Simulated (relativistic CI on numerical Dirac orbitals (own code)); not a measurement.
# Slater and spin-orbit integrals, Cf LXII

Method of calculation: Dirac-Coulomb-Breit CI, KLI orbitals optimised for each configuration, a model potential for QED, unscaled Slater integrals (own radial code, finite nucleus).

Slater integrals F^k, G^k are unscaled and averaged over j, outside the closed core [Ar] 3d10; ζ comes from projecting the Hamiltonian with its Breit term on Σ l·s of the shell.

- 4s2 4p6 4d: ζ(4d) = 270240 cm⁻¹; <r>(4d) = 0.2771, <r^2>(4d) = 0.088 (bohr units).
- 4s2 4p6 4f: ζ(4f) = 58398 cm⁻¹; <r>(4f) = 0.2526, <r^2>(4f) = 0.07179 (bohr units).
- 4s2 4p5 4d2: ζ(4p) = 2.2858e+06, F^2(4d,4d) = 358170, F^4(4d,4d) = 244190, F^2(4p,4d) = 356530, G^1(4p,4d) = 436350, G^3(4p,4d) = 280360, ζ(4d) = 269570 cm⁻¹; <r>(4p) = 0.2776, <r^2>(4p) = 0.08773, <r>(4d) = 0.2771, <r^2>(4d) = 0.08802 (bohr units).

(1) Give the Racah parameters of the d shell in 4s2 4p5 4d2.

Averages of the first 10 configurations, taken without configuration mixing, which lowers the lowest level and can move excited configurations by several eV; other configurations of the list can lie among them:

```tsv
Configuration	Parity	States	Average energy above the lowest level (eV)
4s2 4p6 4d	even	10	52.6
4s2 4p6 4f	odd	14	398.1
4s2 4p5 4d2	odd	270	499.3
4s2 4p5 4d 4f	even	840	841.3
4s 4p6 4d2	even	90	973.7
4s 4p6 4d 4f	odd	280	1315.9
4s2 4p6 5s	even	2	1176.6
4s2 4p6 5p	odd	6	1388.8
4p6 4d3	even	120	1901.8
4p5 4d4	odd	1260	2344.0
```

Results:

(1) B = F²/49 − 5F⁴/441 = 4541 cm⁻¹ and C = 35F⁴/441 = 19380 cm⁻¹.

Timing: the run behind this took 2.6 s of wall time on one thread of Arm Neoverse N1. The host was shared with other jobs.
